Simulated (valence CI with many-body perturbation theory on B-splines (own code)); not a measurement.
**Forbidden lines of Ds60+**

Level of theory: configuration interaction combined with many-body perturbation theory (CI+MBPT): four valence electrons over a frozen Dirac-Fock core [Kr] 4d10, radial functions for each j: 8 s, 8 p, 9 d, 9 f, 6 g, 3 h, 2 i, with the one-electron correlation potential Σ1 (screened to all orders), the two-electron term Σ2, the three-electron term Σ3, Breit, model QED; selected single and double excitations, second order for the rest, scaled by the run's own slope (own B-spline code, finite nucleus).

The last digits are not significant, and no measured levels were compared; by estimate large intervals hold to a few tenths of a per cent, small ones and those within an open d or f shell to about a per cent. Only levels of the ground parity were solved; by the run's estimate the other parity begins above the list, which can be wrong where configurations are misplaced. The start configuration was taken from a lighter ion of the sequence.

Lines 51 to 100 of 120 in falling wavelength, among levels below 944800 cm⁻¹, chosen from the decays that carry over 1 % of a level's rate. Wavelengths and rates use the calculated energies. Electric multipoles are in the length gauge, E1 and E2 with the static RPA response of the core. S is in atomic units (e²a₀⁴ for E2 and M2, e²a₀⁶ for E3), for M1 in squared Bohr magnetons. Weak lines are less certain than strong ones. Lines between different terms over intervals too small for the method are left out, as are lines whose strength nearly cancels.

Levels are named by their leading jj configuration (3d3/2^4 stands for four electrons in 3d with j = 3/2), which in mixed levels can hold well under half, so a name can repeat and another be missing. Letters in brackets count levels of one name in rising energy.

| λ vac (Å) | Upper | Lower | Type | A (s⁻¹) | S (a.u.) |
| --- | --- | --- | --- | --- | --- |
| 344.2 | (4f5/2^2 4f7/2^2) J=7 [a] | (4f5/2^3 4f7/2) J=6 [a] | M1 | 4.29e+05 | 9.72e+00 |
| 343.5 | (4f5/2^2 4f7/2^2) J=4 [b] | (4f5/2^3 4f7/2) J=5 [b] | M1 | 4.57e+04 | 6.19e-01 |
| 342.8 | (4f5/2^2 4f7/2^2) J=8 [a] | (4f5/2^3 4f7/2) J=8 | M1 | 4.41e+05 | 1.12e+01 |
| 341.8 | (4f5/2^3 4f7/2) J=2 [a] | (4f5/2^4) J=2 | M1 | 3.28e+05 | 2.43e+00 |
| 337.8 | (4f5/2^2 4f7/2^2) J=8 [a] | (4f5/2^3 4f7/2) J=7 | M1 | 2.07e+05 | 5.02e+00 |
| 335.5 | (4f5/2^2 4f7/2^2) J=2 [a] | (4f5/2^3 4f7/2) J=3 [b] | M1 | 2.33e+05 | 1.63e+00 |
| 334.8 | (4f5/2^2 4f7/2^2) J=1 [a] | (4f5/2^3 4f7/2) J=2 [b] | M1 | 3.57e+05 | 1.49e+00 |
| 332.5 | (4f5/2^3 4f7/2) J=3 [b] | (4f5/2^4) J=2 | M1 | 7.25e+05 | 6.92e+00 |
| 332.4 | (4f5/2^2 4f7/2^2) J=4 [a] | (4f5/2^3 4f7/2) J=3 [a] | M1 | 3.02e+05 | 3.70e+00 |
| 332.0 | (4f5/2^2 4f7/2^2) J=2 [b] | (4f5/2^3 4f7/2) J=2 [b] | M1 | 5.57e+05 | 3.78e+00 |
| 331.5 | (4f5/2^2 4f7/2^2) J=6 [b] | (4f5/2^3 4f7/2) J=5 [b] | M1 | 1.72e+05 | 3.01e+00 |
| 330.7 | (4f5/2^2 4f7/2^2) J=3 [a] | (4f5/2^3 4f7/2) J=3 [b] | M1 | 4.02e+04 | 3.77e-01 |
| 330.5 | (4f5/2^2 4f7/2^2) J=5 [b] | (4f5/2^3 4f7/2) J=5 [b] | M1 | 2.77e+05 | 4.08e+00 |
| 326.7 | (4f5/2^2 4f7/2^2) J=4 [c] | (4f5/2^3 4f7/2) J=5 [b] | M1 | 2.02e+04 | 2.35e-01 |
| 322.0 | (4f5/2^2 4f7/2^2) J=2 [a] | (4f5/2^3 4f7/2) J=3 [a] | M1 | 1.98e+05 | 1.23e+00 |
| 322.0 | (4f5/2^2 4f7/2^2) J=3 [a] | (4f5/2^3 4f7/2) J=2 [a] | M1 | 5.75e+05 | 4.98e+00 |
| 320.9 | (4f5/2^2 4f7/2^2) J=5 [a] | (4f5/2^3 4f7/2) J=6 [a] | M1 | 3.57e+04 | 4.81e-01 |
| 319.4 | (4f5/2^2 4f7/2^2) J=6 [a] | (4f5/2^3 4f7/2) J=5 [a] | M1 | 1.23e+06 | 1.93e+01 |
| 317.8 | (4f5/2^3 4f7/2) J=4 [a] | (4f5/2^4) J=4 | M1 | 5.78e+05 | 6.19e+00 |
| 317.6 | (4f5/2^2 4f7/2^2) J=3 [a] | (4f5/2^3 4f7/2) J=3 [a] | M1 | 2.96e+05 | 2.46e+00 |
| 316.4 | (4f5/2^3 4f7/2) J=2 [b] | (4f5/2^4) J=2 | M1 | 1.16e+05 | 6.81e-01 |
| 315.9 | (4f5/2^2 4f7/2^2) J=2 [b] | (4f5/2^3 4f7/2) J=3 [b] | M1 | 8.19e+04 | 4.79e-01 |
| 308.0 | (4f5/2^2 4f7/2^2) J=2 [b] | (4f5/2^3 4f7/2) J=2 [a] | M1 | 2.63e+05 | 1.42e+00 |
| 307.1 | (4f5/2^2 4f7/2^2) J=2 [c] | (4f5/2^3 4f7/2) J=2 [b] | M1 | 6.81e+04 | 3.66e-01 |
| 306.7 | (4f5/2^2 4f7/2^2) J=2 [a] | (4f5/2^3 4f7/2) J=1 [a] | M1 | 6.43e+05 | 3.44e+00 |
| 304.9 | (4f5/2^2 4f7/2^2) J=9 | (4f5/2^3 4f7/2) J=8 | M1 | 4.58e+05 | 9.14e+00 |
| 304.9 | (4f5/2^2 4f7/2^2) J=4 [b] | (4f5/2^3 4f7/2) J=3 [b] | M1 | 3.00e+05 | 2.84e+00 |
| 301.2 | (4f5/2^2 4f7/2^2) J=4 [a] | (4f5/2^3 4f7/2) J=4 [a] | M1 | 7.82e+05 | 7.14e+00 |
| 300.1 | (4f5/2^2 4f7/2^2) J=5 [a] | (4f5/2^3 4f7/2) J=4 [a] | M1 | 6.38e+05 | 7.03e+00 |
| 299.0 | (4f5/2^2 4f7/2^2) J=8 [b] | (4f5/2^3 4f7/2) J=8 | M1 | 3.23e+03 | 5.44e-02 |
| 298.7 | (4f5/2^2 4f7/2^2) J=3 [b] | (4f5/2^3 4f7/2) J=2 [b] | M1 | 1.03e+05 | 7.10e-01 |
| 297.4 | (4f5/2^3 4f7/2) J=6 [a] | (4f5/2^4) J=4 | E2 | 3.89e+01 | 1.05e-03 |
| 295.2 | (4f5/2^2 4f7/2^2) J=8 [b] | (4f5/2^3 4f7/2) J=7 | M1 | 2.17e+05 | 3.51e+00 |
| 293.7 | (4f5/2^2 4f7/2^2) J=4 [b] | (4f5/2^3 4f7/2) J=3 [a] | M1 | 1.53e+05 | 1.29e+00 |
| 293.3 | (4f5/2^2 4f7/2^2) J=2 [c] | (4f5/2^3 4f7/2) J=3 [b] | M1 | 1.90e+05 | 8.88e-01 |
| 292.5 | (4f5/2^2 4f7/2^2) J=1 [a] | (4f5/2^3 4f7/2) J=1 [a] | M1 | 3.61e+05 | 1.01e+00 |
| 291.6 | (4f5/2^2 4f7/2^2) J=4 [c] | (4f5/2^3 4f7/2) J=3 [b] | M1 | 7.51e+05 | 6.21e+00 |
| 289.2 | (4f5/2^3 4f7/2) J=3 [a] | (4f5/2^4) J=4 | M1 | 2.17e+05 | 1.37e+00 |
| 289.1 | (4f5/2^2 4f7/2^2) J=3 [a] | (4f5/2^3 4f7/2) J=4 [a] | M1 | 4.26e+04 | 2.67e-01 |
| 286.5 | (4f5/2^2 4f7/2^2) J=2 [c] | (4f5/2^3 4f7/2) J=2 [a] | M1 | 2.97e+05 | 1.29e+00 |
| 285.6 | (4f5/2^2 4f7/2^2) J=3 [b] | (4f5/2^3 4f7/2) J=3 [b] | M1 | 8.46e+04 | 5.12e-01 |
| 283.0 | (4f5/2^2 4f7/2^2) J=2 [c] | (4f5/2^3 4f7/2) J=3 [a] | M1 | 3.00e+05 | 1.26e+00 |
| 282.5 | (4f5/2^2 4f7/2^2) J=6 [b] | (4f5/2^3 4f7/2) J=7 | M1 | 1.42e+04 | 1.55e-01 |
| 281.3 | (4f5/2^2 4f7/2^2) J=4 [c] | (4f5/2^3 4f7/2) J=3 [a] | M1 | 6.93e+04 | 5.15e-01 |
| 279.2 | (4f5/2^3 4f7/2) J=3 [b] | (4f5/2^4) J=4 | M1 | 3.36e+04 | 1.90e-01 |
| 279.1 | (4f5/2^2 4f7/2^2) J=3 [b] | (4f5/2^3 4f7/2) J=2 [a] | M1 | 1.03e+05 | 5.80e-01 |
| 277.4 | (4f5/2^2 4f7/2^2) J=6 [b] | (4f5/2^3 4f7/2) J=6 [a] | M1 | 1.89e+05 | 1.94e+00 |
| 276.7 | (4f5/2^2 4f7/2^2) J=5 [b] | (4f5/2^3 4f7/2) J=6 [a] | M1 | 1.69e+05 | 1.46e+00 |
| 276.5 | (4f5/2^2 4f7/2^2) J=7 [b] | (4f5/2^3 4f7/2) J=8 | M1 | 1.38e+05 | 1.63e+00 |
| 275.8 | (4f5/2^2 4f7/2^2) J=3 [b] | (4f5/2^3 4f7/2) J=3 [a] | M1 | 2.63e+04 | 1.43e-01 |

Time and hardware: the calculation behind this took 3.5 min of wall time on one thread of Intel Xeon at 2.3 GHz. The host was shared, so the time is rough.
